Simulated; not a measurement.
A set of 12 reactions (group exchange), with CCSD(T)/CBS values in kJ/mol:

```json
{"reaction": "`CS[SiH](N)O` + `NC1=CS1` → `CC1=C(N)S1` + `N[SiH](O)S`", "ΔE": "-37.6"}
{"reaction": "`BB[SiH2]O` + `[SH][GeH3]` → `O[SiH2][GeH2][SH]` + `BB`", "ΔE": "1.1"}
{"reaction": "`OB(O)S` + `C[SiH3]` → `C[SiH2]B(O)O` + H₂S", "ΔE": "83.8"}
{"reaction": "`B[SiH]([GeH3])C=O` + `NBCF` → `N[B]([GeH3])CF` + `B[SiH2]C=O`", "ΔE": "46.2"}
{"reaction": "`FCC=C(F)F` + `FCF` → `FC/C=C(/F)C(F)F` + H–F", "ΔE": "-31.7"}
{"reaction": "`C/C=C(\\C)I` + `C[SiH](F)Br` → `CC[SiH](F)Br` + `C=C(C)I`", "ΔE": "17.2"}
{"reaction": "`C[Se][AlH2]` + `C[O][SnH3]` → `C[O][SnH2][Se]C` + `[AlH3]`", "ΔE": "36.7"}
{"reaction": "`CC[SiH2]SC` + `SC[NH][GeH3]` → `CS[SiH2][GeH3]` + `CCNCS`", "ΔE": "45.0"}
{"reaction": "`F/C=N/[SiH3]` + `[CH3][GeH]([OH])[F]` → `[OH][GeH]([F])[SiH3]` + `C/N=C\\F`", "ΔE": "102.5"}
{"reaction": "`O[SiH2][TeH]` + CH₃OH → `OC[SiH2][TeH]` + H₂O", "ΔE": "105.7"}
{"reaction": "`CB(Cl)CF` + `FCI` → `CC(F)I` + `FCBCl`", "ΔE": "36.1"}
{"reaction": "`CN[SiH](N)O` + `C=C[Si](N)(O)O` → `N[SiH](O)[Si](N)(O)O` + `C=CNC`", "ΔE": "126.0"}
```

Computed with an electronic-structure code on PBE0-D4/def2-TZVP structures; ΔE is electronic, products minus reactants. CCSD(T)/CBS is the MP2 limit (def2-TZVPP, def2-QZVPP) plus CCSD(T) − MP2 in def2-TZVPP, frozen cores. This one scheme is used for every species. Double bonds are as drawn, so ΔE can hold a change between cis and trans. Functionals use def2-TZVPP. B3LYP here is the variant with VWN-RPA as its local correlation; programs differ in this. Elements past krypton have def2 core potentials. For Br, Ge, I, Se, Sn, Te outer-core shells are correlated without core-valence functions, which leaves a few kJ/mol of doubt a bond. Scalar relativity is left out up to krypton. One conformer a species, not always the lowest. Close contacts that the SMILES don't draw, and that count in the energies: H···B 1.34 Å in `BB[SiH2]O`.

Task: Give the mean, mean absolute and largest difference (level minus CCSD(T)/CBS, kJ/mol) for: PBE-D4, PBE0-D4, B3LYP-D4, ωB97M-V, B2PLYP, r2SCAN, HF/def2-TZVPP, MP2/def2-TZVPP, SCS-MP2/def2-TZVPP, CCSD(T)/def2-TZVPP, HF/def2-QZVPP, MP2/def2-QZVPP, SCS-MP2/def2-QZVPP, HF/CBS(def2). (Best estimate.)

Result: Computed: 
```
             level  mean  mean absolute  largest
            PBE-D4  -3.2           11.9    -39.0
           PBE0-D4  -1.6            8.1    -25.0
          B3LYP-D4  -1.9            6.3    -21.1
           ωB97M-V   2.1            2.6     12.1
            B2PLYP   1.4            5.4     15.3
            r2SCAN   2.4            7.3     18.1
     HF/def2-TZVPP   0.3           16.9    -84.2
    MP2/def2-TZVPP   4.1            5.0     11.4
SCS-MP2/def2-TZVPP   2.5            5.5    -10.5
CCSD(T)/def2-TZVPP   0.8            2.0      7.7
     HF/def2-QZVPP   0.7           16.8    -83.0
    MP2/def2-QZVPP   3.8            4.8     12.1
SCS-MP2/def2-QZVPP   2.3            4.5      8.5
      HF/CBS(def2)   0.7           16.8    -82.8
```

The largest T1 diagnostic in the set is 0.016, for `B[SiH2]C=O` (customary mark 0.02).

CCSD(T)/CBS is a level of theory with its own doubt, and the functionals carry their triple-zeta basis error, so these figures describe this set and don't rank the functionals.

Wall times of runs on species here (2 to 15 atoms): PBE-D4/def2-TZVPP single point (48 runs), 0.2 to 12 s each on 2 to 8 threads, plus one NVIDIA H100 GPU for 4 of the runs; B3LYP-D4/def2-TZVPP single point (48 runs), 0.25 s to 2.3 min each on 2 to 8 threads, plus one NVIDIA H100 GPU for 4 of the runs; CCSD(T)/def2-QZVPP single point (7 runs), 0.75 to 87 s each on 2 threads, plus one NVIDIA H100 GPU for one of the runs; wB97M-V/def2-TZVPP single point (48 runs), 0.55 to 22 s each on 2 to 8 threads, plus one NVIDIA H100 GPU for 4 of the runs; PBE0-D4/def2-TZVP relaxation (48 runs), 0.6 s to 2.2 min each on 2 to 8 threads, plus one NVIDIA H100 GPU for 5 of the runs; PBE0-D4/def2-TZVP vibrational analysis (32 runs), 0.8 s to 3.2 min each on 2 to 8 threads. They ran on various AMD EPYC, Arm Neoverse and Intel Xeon processors (where recorded). Some hosts and some GPUs were shared, so the times are rough. The program was a development build.
